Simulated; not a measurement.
Sm V, configuration [Xe] 4f4. Method: scalar-relativistic Kohn-Sham, MS2 meta-GGA, spin-polarised, spherical densities, finite nucleus; open shells are filled with parallel spins first (spin-orbit coupling, left out, can overturn this in heavy ions); meta-GGA in the generalised Kohn-Sham scheme; Fermi nuclear charge, rms radius 5.0819 fm; computed with a radial shooting solver on a logarithmic mesh with Libxc functionals.

Normalised radial functions P(r) = r R(r), r in bohr:

r	4d up	5s down	5d up
0.0009372	0.0000	0.0384	0.0000
0.001432	0.0000	0.0541	0.0000
0.002206	0.0001	0.0754	0.0000
0.003371	0.0002	0.1013	0.0001
0.005192	0.0007	0.1302	0.0002
0.007934	0.0022	0.1532	0.0008
0.01212	0.0070	0.1545	0.0024
0.01867	0.0215	0.1071	0.0073
0.02853	0.0613	-0.0096	0.0206
0.04395	0.1615	-0.1747	0.0544
0.06716	0.3606	-0.2504	0.1210
0.1035	0.6462	-0.0510	0.2151
0.1581	0.7737	0.3095	0.2506
0.2416	0.3213	0.2373	0.0829
0.3721	-0.7339	-0.3998	-0.2691
0.5686	-1.3691	-0.3749	-0.3626
0.8758	-0.9454	0.6163	0.1131
1.338	-0.2892	1.0067	0.6941
2.061	-0.0320	0.4728	0.7468
3.15	-0.0009	0.0687	0.3533
4.813	0.0000	0.0021	0.0607

4d up: eigenvalue -183.12 eV, 1 radial node at r = 0.279 bohr, <r> = 0.663 bohr, 90 % of the charge inside 0.992 bohr. 5s down: eigenvalue -86.781 eV, 4 radial nodes at r = 0.0278, 0.110, 0.288, 0.683 bohr, <r> = 1.36 bohr, 90 % of the charge inside 1.94 bohr. 5d up (empty): eigenvalue -36.971 eV, 2 radial nodes at r = 0.270, 0.812 bohr, <r> = 1.98 bohr, 90 % of the charge inside 2.91 bohr.

The calculation behind this took 0.29 s of wall time on one thread of Arm Neoverse N1. The host was shared with other jobs.
